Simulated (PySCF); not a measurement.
CH4Cl2Ge, SMILES [Cl][GeH]([CH3])[Cl]. Atoms are numbered in the order given.

```xyz
8

Ge    -0.3721    -0.2862     0.0000
C      0.5521    -1.9813     0.0000
Cl     0.2442     0.8319     1.7454
Cl     0.2442     0.8319    -1.7454
H     -1.9023    -0.3282     0.0000
H      0.2800    -2.5542     0.8987
H      0.2800    -2.5542    -0.8987
H      1.6362    -1.8002     0.0000
```
Charge 0, spin multiplicity 1.

Coordinates come from a r2SCAN-D4/def2-SVP optimisation.

Computed with PBE/def2-TZVP in PySCF.

Atomic charges (e):

| atom | IAO | Mulliken | meta-Löwdin |
|---|---|---|---|
| Ge1 | 0.84 | 0.51 | 0.74 |
| C2 | -0.69 | -0.43 | -0.56 |
| Cl3 | -0.30 | -0.29 | -0.29 |
| Cl4 | -0.30 | -0.29 | -0.29 |
| H5 | -0.07 | 0.03 | -0.04 |
| H6 | 0.17 | 0.15 | 0.15 |
| H7 | 0.17 | 0.15 | 0.15 |
| H8 | 0.18 | 0.16 | 0.15 |
